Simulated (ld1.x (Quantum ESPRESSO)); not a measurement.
**Logarithmic derivatives: magnesium, TM**

Mg, norm-conserving Troullier–Martins (Kleinman–Bylander form), made with ld1.x (Quantum ESPRESSO) 7.5 (revPBE, non-relativistic). Core [He], reference 2s2 2p6 3s1 3p1. Waves: 2p (bound): rc 1.15 bohr; 3d channel at 0.35 Ry: rc 0.95 bohr; 2s (bound): rc 0.30 bohr. Local part: the s channel. Core correction: a·sin(br)/r model core inside 0.15 bohr.

Occupied shells without a wave of their own: 3p, 3s. They enter only through the test configuration that unscreens the potential, and ld1.x also counts them in the model core charge.

The phase is arctan(r·u′/u) with u = r·R(r), unwrapped; energies in Ry, scanned from -8 to 5 Ry. A pole is an energy at which the radial function vanishes at the test radius. The pseudo phase is shifted by a multiple of π to meet the all-electron one at the reference energy, and phase errors are pseudo minus all-electron; the curves can meet again beyond the range given. Levels narrower than the energy grid can be missing from the lists of poles.

Q: For each channel, where are the poles, and over which energies does the pseudopotential scatter like the atom?

A:

| channel | radius (bohr) | reference energy (Ry) | poles, all-electron | poles, pseudo | unbroken range about the reference energy with phases within 0.05 rad | phase error 1 Ry above the reference energy (rad) |
| --- | --- | --- | --- | --- | --- | --- |
| s | 1.25 | -6.01 | -4.83 | -4.83 | below 4.1 | -0.000 |
| p | 1.25 | -3.58 | -2.46 | -2.45 | below 3.4 | +0.002 |
| d | 1.25 | 0.35 | none | none | the whole range | +0.000 |

A Bessel basis up to 400 Ry misses an occupied level by 0.70 Ry, so cutoffs and ghosts were not judged. ld1.x takes every shell without a wave as core, so the model core holds the 3p, 3s electrons as well and exchange and correlation see them twice. This cancels in the reference configuration, but the file is broken for other ones, and its errors say nothing about a proper core correction.

Phases in the d channel:

| E (Ry) | all-electron | pseudo |
| --- | --- | --- |
| -8.00 | 1.314 | 1.314 |
| -7.76 | 1.311 | 1.311 |
| -7.52 | 1.307 | 1.307 |
| -7.28 | 1.304 | 1.304 |
| -7.04 | 1.301 | 1.301 |
| -6.80 | 1.297 | 1.297 |
| -6.56 | 1.293 | 1.293 |
| -6.32 | 1.289 | 1.289 |
| -6.08 | 1.285 | 1.285 |
| -5.84 | 1.281 | 1.281 |
| -5.60 | 1.277 | 1.277 |
| -5.36 | 1.272 | 1.272 |
| -5.12 | 1.268 | 1.268 |
| -4.88 | 1.262 | 1.262 |
| -4.64 | 1.257 | 1.257 |
| -4.40 | 1.252 | 1.252 |
| -4.16 | 1.246 | 1.246 |
| -3.92 | 1.240 | 1.240 |
| -3.68 | 1.234 | 1.234 |
| -3.44 | 1.227 | 1.227 |
| -3.20 | 1.220 | 1.220 |
| -2.96 | 1.212 | 1.212 |
| -2.72 | 1.204 | 1.204 |
| -2.48 | 1.196 | 1.196 |
| -2.24 | 1.187 | 1.187 |
| -2.00 | 1.177 | 1.177 |
| -1.76 | 1.167 | 1.167 |
| -1.52 | 1.156 | 1.156 |
| -1.28 | 1.145 | 1.145 |
| -1.04 | 1.132 | 1.132 |
| -0.80 | 1.119 | 1.119 |
| -0.56 | 1.104 | 1.104 |
| -0.32 | 1.088 | 1.088 |
| -0.08 | 1.070 | 1.070 |
| 0.16 | 1.051 | 1.051 |
| 0.40 | 1.030 | 1.030 |
| 0.64 | 1.007 | 1.007 |
| 0.88 | 0.981 | 0.981 |
| 1.12 | 0.953 | 0.953 |
| 1.36 | 0.921 | 0.921 |
| 1.60 | 0.885 | 0.885 |
| 1.84 | 0.845 | 0.845 |
| 2.08 | 0.799 | 0.799 |
| 2.32 | 0.746 | 0.746 |
| 2.56 | 0.686 | 0.686 |
| 2.80 | 0.617 | 0.617 |
| 3.04 | 0.538 | 0.538 |
| 3.28 | 0.447 | 0.447 |
| 3.52 | 0.344 | 0.344 |
| 3.76 | 0.228 | 0.228 |
| 4.00 | 0.100 | 0.100 |
| 4.24 | -0.037 | -0.037 |
| 4.48 | -0.179 | -0.178 |
| 4.72 | -0.319 | -0.319 |
| 4.96 | -0.454 | -0.453 |

Cost: the run behind this took 0.85 s (wall time) on one thread (processor not recorded).
